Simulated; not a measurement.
The numbers below are computed, except where a source is named.
Rh+, configuration [Kr] 4d7 5d1 (not the ground configuration).

Code: a radial shooting solver on a logarithmic mesh with Libxc functionals. Model: non-relativistic Kohn-Sham, OLYP, spin-polarised, spherical densities, point nucleus; open shells are filled with parallel spins first (spin-orbit coupling, left out, can overturn this in heavy ions); relativity is left out, which matters for an element this heavy.

Energy parts (hartree):
| part | energy |
|---|---|
| total | -4688.88495 |
| kinetic | 4687.06294 |
| electron-nucleus | -11139.62258 |
| Hartree | 1901.00861 |
| exchange-correlation | -137.33392 |

Orbitals (lengths in bohr, moments of r in powers of bohr):
orbital  occ.  eigenvalue (hartree)      <r^4>
1s up       1             -822.6805  5.955e-06
1s down     1             -822.6805  5.955e-06
2s up       1             -117.6130   0.001106
2s down     1             -117.5924   0.001106
2p up       3             -109.0937  0.0007348
2p down     3             -109.0786  0.0007345
3s up       1             -21.42285    0.05272
3s down     1             -21.41291    0.05259
3p up       3             -18.05025    0.05318
3p down     3             -18.03837    0.05301
3d up       5             -11.84309    0.05012
3d down     5             -11.82423    0.04989
4s up       1              -3.44404      1.980
4s down     1              -3.35738      1.971
4p up       3              -2.41773      2.854
4p down     3              -2.32915      2.861
4d up       5              -0.80659      10.65
4d down     2              -0.72157      12.79
5d up       1              -0.15088       2363

The highest occupied level is 5d up at -4.106 eV. Virial ratio -V/T = 2.00039. The density falls to 0.001 e/bohr^3 at r = 3.92 bohr. Spin moment in Bohr magnetons: 4. The spin density at the nucleus is -1.0039 e/bohr^3 (1s -0.0355, 2s -0.5344, 3s 0.0285, 4s -0.4625). Summed over all electrons, <r^2> = 70.14 bohr^2, which gives a Langevin (diamagnetic) susceptibility term of -55.6 x 10^-6 cm^3/mol. The electron density at the nucleus is 6.374e+04 e/bohr^3.

The calculation behind this took 0.28 s (wall time) on one thread (processor not recorded).
